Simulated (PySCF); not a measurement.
Species: SnH2Me(vinyl), C₃H₈Sn.
Bonds: Sn1–C4, Sn1–C8, C8–C9. Hydrogens: H2, H3 on Sn1; H5, H6, H7 on C4; H10 on C8; H11, H12 on C9.

Computed, not measured: PBE0-D3(BJ)/def2-SVP geometry optimisation, gas phase, def2 core potentials past Kr (PySCF).

Question: Give the optimised bond lengths and angles.

Answer: 
| bond | length (Å) |
| --- | --- |
| Sn1–H2, Sn1–H3 | 1.720 |
| Sn1–C4 | 2.150 |
| Sn1–C8 | 2.145 |
| C4–H5, C4–H6, C4–H7 | 1.099 |
| C8–C9 | 1.336 |
| C8–H10 | 1.098 |
| C9–H11 | 1.096 |
| C9–H12 | 1.097 |

Bonds in one row agree within 0.01 Å and their mean is given. A selection of angles:
| angle | degrees |
| --- | --- |
| H2–Sn1–H3 | 108.4 |
| H2–Sn1–C4 | 109.9 |
| H2–Sn1–C8 | 109.7 |
| C4–Sn1–C8 | 109.2 |
| Sn1–C4–H5 | 110.2 |
| H5–C4–H6 | 108.7 |
| Sn1–C8–C9 | 124.4 |
| Sn1–C8–H10 | 117.4 |
| C9–C8–H10 | 118.2 |
| C8–C9–H11 | 122.6 |
| C8–C9–H12 | 121.9 |
| H11–C9–H12 | 115.5 |

Torsions: C4–Sn1–C8–C9 173° (antiperiplanar). The mirror-image conformer, all signs reversed, is as good.

Sn1 (tin bonded to 2 C and 2 H) is tetrahedral (angles from 108.4° to 110.3°).

Point group: near Cs, missed by 0.34 Å at most; the miss may be what the optimiser left on a soft mode. Whether it is a minimum is left open (no frequencies). One conformer, not necessarily the lowest (C4–Sn1–C8–C9 173°, Sn1–C8–C9–H 0° and 180°).

Time: 22 s of wall time. Hardware: one thread, x86-64 server, on a shared host. This is the geometry optimisation.
